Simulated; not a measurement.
`C#[C][Ga]([NH2])[SiH3]`. Total charge 0; spin multiplicity 1. The structure was optimised at the PBE0-D4/def2-TZVP level. It is one conformer, not always the lowest.

```xyz
11

C    -2.113    1.981    1.134
C    -1.259    1.177    0.842
Ga    0.077   -0.086    0.290
N     0.913   -0.932    1.655
Si    0.637   -0.540   -1.990
H    -2.866    2.690    1.397
H     1.634   -1.622    1.535
H     0.703   -0.763    2.624
H     1.162    0.686   -2.652
H    -0.564   -0.991   -2.744
H     1.676   -1.602   -2.090
```

Task: What is the dipole moment at ωB97M-V/def2-TZVPP? (Best estimate.)

Result: the program gave: 0.88 D, with components (0.40, -0.42, 0.66) D in this frame, pointing from negative to positive charge.

Task: And with PBE, r2SCAN, B3LYP? (Estimate.)

Result: the program gave: PBE 1.09 D, r2SCAN 1.00 D, B3LYP 0.95 D.

Task: Give the Mulliken charges with ωB97M-V, B3LYP, r2SCAN in def2-TZVPP. (Estimate.)

Result: the program gave:
```
atom  ωB97M-V  B3LYP  r2SCAN
  C1    -0.08   0.00   -0.12
  C2    -0.36  -0.42   -0.33
 Ga3     0.36   0.33    0.41
  N4    -0.34  -0.38   -0.42
 Si5     0.01   0.10    0.10
  H6     0.22   0.24    0.22
  H7     0.11   0.14    0.16
  H8     0.12   0.14    0.16
  H9    -0.01  -0.05   -0.06
 H10    -0.01  -0.05   -0.05
 H11    -0.02  -0.06   -0.06
```

B3LYP here is the variant with VWN-RPA as its local correlation; programs differ in this.

Wall-clock times of runs on this molecule (11 atoms): PBE0-D4/def2-TZVPP single point, 6 s on 2 threads; B97M-V/def2-TZVPP single point, 13 s on 2 threads; PBE0-D4/def2-TZVP relaxation, 24 s on one NVIDIA H100 GPU, with 2 threads; PBE0-D4/def2-TZVP vibrational analysis, 51 s on one NVIDIA H100 GPU, with 2 threads. The processor was AMD EPYC 7R13. The hosts and some GPUs were shared, so the times are rough. The program was a development build.
